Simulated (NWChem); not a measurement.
System: AlH₄SCl; SMILES of its parts S.[Cl][AlH2]

```xyz
7

Al    -1.0656    -0.2790     0.0019
H     -1.7778    -0.0413     1.4124
H     -1.7824    -0.0434    -1.4066
Cl     0.5843    -1.6681     0.0002
S      0.3555     1.8771    -0.0021
H      1.2027     1.4467     0.9769
H      1.1991     1.4454    -0.9836
```
Atoms are numbered in this order, from 1.

Results from NWChem. Pople sets run with spherical d functions. The geometry was optimised at PBE-D3(BJ)/def2-SVP. Core excitations by TDA in a window of 1s orbitals, non-relativistic and unshifted: absolute energies depend strongly on the exact-exchange share.

**Question.** Among these, which level gives the lowest value of “first 1s excitation (eV)”?
A. S K edge, BHandHLYP/6-311G**
B. Al K edge, B3LYP/6-311G**
C. S K edge, PBE0/6-311G**

**Answer.** B, Al K edge, B3LYP/6-311G**. Values: Al K edge, B3LYP/6-311G** 1522.4; S K edge, PBE0/6-311G** 2420.7; S K edge, BHandHLYP/6-311G** 2446.2
